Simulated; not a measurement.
Series AlX3: binding per atom (eV) at several levels, gas phase, relaxed structures. Core potentials for I in the def2 sets, no spin–orbit coupling. Binding counts from free atoms in the multiplicity of their measured ground term, without zero-point energy. A dash marks a value that wasn't run or was left out as unsound. The structures are stationary points that may keep the symmetry of their start. Correlated methods freeze inner cores and use unrestricted references for open shells.

```csv
species,state,geometry,PBE-D4/def2-SVP,PBE-D4/def2-TZVP,r2SCAN-D4/def2-TZVP,PBE0-D4/def2-SVP,PBE0-D4/def2-TZVP,MP2/def2-TZVP
AlH3,singlet,PBE0-D4/def2-TZVP,2.21,2.21,2.29,2.23,2.23,2.16
AlCl3,singlet,PBE-D4/def2-TZVP,3.38,3.36,3.42,3.34,3.34,3.42
AlI3,singlet,r2SCAN-D4/def2-SVP,2.44,2.45,2.46,2.42,2.43,2.52
AlF3,singlet,PBE-D4/def2-TZVP,4.60,4.62,4.59,4.41,4.46,4.78
Al(OH)3 (AlO3H3),singlet,PBE-D4/def2-TZVP,4.11,4.15,4.11,3.97,4.01,4.12
Al(CN)3 (AlC3N3),singlet,PBE-D4/def2-SVP,5.62,5.58,5.24,5.33,5.28,5.40
Al(NCS)3 (AlC3S3N3),singlet,B3LYP-D4/def2-SVP,5.28,5.23,4.97,5.00,4.97,4.95
Al(NH2)3 (AlN3H6),singlet,r2SCAN-D4/def2-SVP,3.60,3.63,3.55,3.52,3.54,3.45
Al(NCO)3 (AlC3N3O3),singlet,PBE0-D4/def2-SVP,6.04,5.94,5.64,5.72,5.63,5.67
AlMe3 (C3H9Al),singlet,PBE-D4/def2-SVP,3.80,3.79,3.77,3.78,3.76,3.64
Al(OMe)3 (C3H9AlO3),singlet,PBE0-D4/def2-SVP,4.17,4.14,4.08,4.09,4.06,4.02
Al(CH2SiH3)3 (C3H15AlSi3),singlet,PBE0-D4/def2-SVP,3.48,3.47,3.49,3.47,3.46,3.35
Al(NMe2)3 (C6H18AlN3),singlet,r2SCAN-D4/def2-SVP,4.05,4.01,3.93,3.99,3.95,–
```

Timing: 139 timed runs behind this (inputs of 4 to 28 atoms) needed 0.1 s to 1.8 min of wall time each (median 2.9 s), on 2 to 4 threads of various AMD EPYC and Arm Neoverse processors, plus one NVIDIA H100 GPU for 23 of the runs. The hosts and some GPUs were shared, and the program was a development build.
